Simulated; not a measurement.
Reactions of C2H8OSi2 (`C=C[SiH2][SiH2]O`).

Calculated with an electronic-structure code (gas phase, PBE0-D4/def2-TZVP geometries, no zero-point term in ΔE). CCSD(T)/CBS adds triple-zeta CCSD(T) − MP2 to the extrapolated MP2 energy (def2 sets, frozen cores). This one scheme is used for every species. DFT in def2-TZVPP. Elements past krypton have def2 core potentials. For Br, Ga, Te outer-core shells are correlated without core-valence functions, which leaves a few kJ/mol of doubt a bond. Scalar relativity is left out up to krypton. Each species was taken in one conformer, which may not be the lowest.

```json
{"reaction": "`C=C[SiH2][SiH2]O` + `[NH2][GaH2]` → `C=C[NH][GaH2]` + `O[SiH2][SiH3]`", "HF/CBS(def2) (kcal/mol)": "7.0", "CCSD/CBS(def2) (kcal/mol)": "8.5", "ωB97M-V (kcal/mol)": "7.4"}
{"reaction": "`C=C[SiH2][SiH2]O` + `N[SiH](Cl)Cl` → `C=C[SiH2]N[SiH](Cl)Cl` + `O[SiH3]`", "HF/CBS(def2) (kcal/mol)": "-17.9", "CCSD/CBS(def2) (kcal/mol)": "-16.6", "ωB97M-V (kcal/mol)": "-17.4"}
{"reaction": "`C=C[SiH2][SiH2]O` + H₂Te → `O[SiH2][TeH]` + `C=C[SiH3]`", "HF/CBS(def2) (kcal/mol)": "-18.2", "CCSD/CBS(def2) (kcal/mol)": "-17.6", "ωB97M-V (kcal/mol)": "-17.4"}
{"reaction": "`C=C[SiH2][SiH2]O` + HCl → `O[SiH2][SiH2]Cl` + `C=C`", "HF/CBS(def2) (kcal/mol)": "-25.2", "CCSD/CBS(def2) (kcal/mol)": "-22.7", "ωB97M-V (kcal/mol)": "-22.8"}
{"reaction": "`C=C[SiH2][SiH2]O` + HBr → `O[SiH2][SiH2]Br` + `C=C`", "HF/CBS(def2) (kcal/mol)": "-24.9", "CCSD/CBS(def2) (kcal/mol)": "-23.6", "ωB97M-V (kcal/mol)": "-23.1"}
{"reaction": "`C=C[SiH2][SiH2]O` + H₂S → `O[SiH2][SiH2]S` + `C=C`", "HF/CBS(def2) (kcal/mol)": "-13.4", "CCSD/CBS(def2) (kcal/mol)": "-13.9", "ωB97M-V (kcal/mol)": "-14.2"}
{"reaction": "`C=C[SiH2][SiH2]O` + `CO[SiH2]F` → `C=C[SiH](F)OC` + `O[SiH2][SiH3]`", "HF/CBS(def2) (kcal/mol)": "-1.6", "CCSD/CBS(def2) (kcal/mol)": "-2.1", "ωB97M-V (kcal/mol)": "-2.6"}
{"reaction": "`C=C[SiH2][SiH2]O` + H₂O → `C=C[SiH2]O` + `O[SiH3]`", "HF/CBS(def2) (kcal/mol)": "-29.8", "CCSD/CBS(def2) (kcal/mol)": "-23.3", "ωB97M-V (kcal/mol)": "-24.3"}
{"reaction": "`C=C[SiH2][SiH2]O` + CH₃OH → `CO[SiH2][SiH2]O` + `C=C`", "HF/CBS(def2) (kcal/mol)": "-23.2", "CCSD/CBS(def2) (kcal/mol)": "-19.6", "ωB97M-V (kcal/mol)": "-19.2"}
{"reaction": "`C=C[SiH2][SiH2]O` + H₂ → `C=C[SiH3]` + `O[SiH3]`", "HF/CBS(def2) (kcal/mol)": "-14.0", "CCSD/CBS(def2) (kcal/mol)": "-7.3", "ωB97M-V (kcal/mol)": "-7.1"}
```

(1) Give the CCSD(T)/CBS values in the same order. (Best estimate.)

Largest T1 diagnostic: 0.014, for `C=C[NH][GaH2]`.

## Answers

(1) The program gave: 8.3, -16.6, -17.6, -22.3, -23.2, -14.1, -2.1, -22.5, -19.0, -6.0 kcal/mol.

Wall times of runs on species here (2 to 14 atoms): PBE0-D4/def2-TZVPP single point (24 runs), 0.05 to 8.5 s each on 2 to 4 threads, plus one NVIDIA H100 GPU for 3 of the runs; CCSD(T)/def2-TZVPP single point (24 runs), 0.1 s to 6.3 min each on 2 to 4 threads, plus one NVIDIA H100 GPU for 5 of the runs; wB97M-V/def2-TZVPP single point (24 runs), 0.15 to 23 s each on 2 to 4 threads, plus one NVIDIA H100 GPU for 3 of the runs; PBE0-D4/def2-TZVP vibrational analysis (20 runs), 0.15 s to 4 min each on 2 to 4 threads. They ran on various AMD EPYC, Arm Neoverse and Intel Xeon processors (where recorded). Some hosts and some GPUs were shared with other jobs. The program was a development build.
